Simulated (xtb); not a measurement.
C₂H₃N₃, charge -1, doublet, geometry from GFN2-xTB (a state made from the parent by changing its charge; the spin is typed, not shown lowest); xtb 6.7.1 with GFN2-xTB.

This input is right and runs as meant.

Input for xtb:
```
$ xtb mol.xyz --gfn 2 --chrg -1 --uhf 1 --json

# file mol.xyz
8

C      1.10860021    -0.01508195    -0.12797439
N      0.44625517     1.13489611    -0.13199815
C     -0.83601278     0.76774927     0.12797594
N     -0.93232351    -0.66726295     0.22383552
N      0.40632925    -1.13732239     0.03728586
H      2.18355403    -0.05782841    -0.26050758
H     -1.68976664     1.35226865    -0.19430976
H     -1.57113837    -1.12261954    -0.44905469
```

It converges to -14.68214 Eh.

Edit:
```diff
-N     -0.93232351    -0.66726295     0.22383552
+N    -0.93232351   -0.66726295
```

Q: What does the program do after this edit?

A: The z coordinate of atom 4 was lost. The program stops before any SCF cycle: `-1- Error: Could not parse coordinates from xyz file`.

Edit:
```diff
 # file mol.xyz
-8
+7
-H      2.18355403    -0.05782841    -0.26050758
```

Q: What happens when this is run?

A: The line of atom 6 (H) was lost. The run ends without an error, but with the wrong result: -14.11991 Eh against -14.68214 Eh for the correct input (352.8 kcal/mol). Signs: gap 0.44 eV in place of 2.02 eV; gradient norm 0.161 Eh/bohr in place of 0.000 Eh/bohr.

Edit:
```diff
-$ xtb mol.xyz --gfn 2 --chrg -1 --uhf 1 --json
+$ xtb mol.xyz --gfn 2 --uhf 1 --json
+# file .CHRG
+0
+
```

Q: What does the program do after this edit?

A: A .CHRG file left from another job sets the charge, as no --chrg was typed. The run ends without an error, but with the wrong result: -14.52443 Eh against -14.68214 Eh for the correct input (99.0 kcal/mol). Signs: gap 2.95 eV in place of 2.02 eV; gradient norm 0.131 Eh/bohr in place of 0.000 Eh/bohr.

Edit:
```diff
-N     -0.93232351    -0.66726295     0.22383552
+Nn    -0.93232351   -0.66726295    0.22383552
```

Q: What does the program do after this edit?

A: The element symbol of atom 4 was typed as Nn. The program stops before any SCF cycle: `-1- Error: Cannot map symbol to atomic number`.
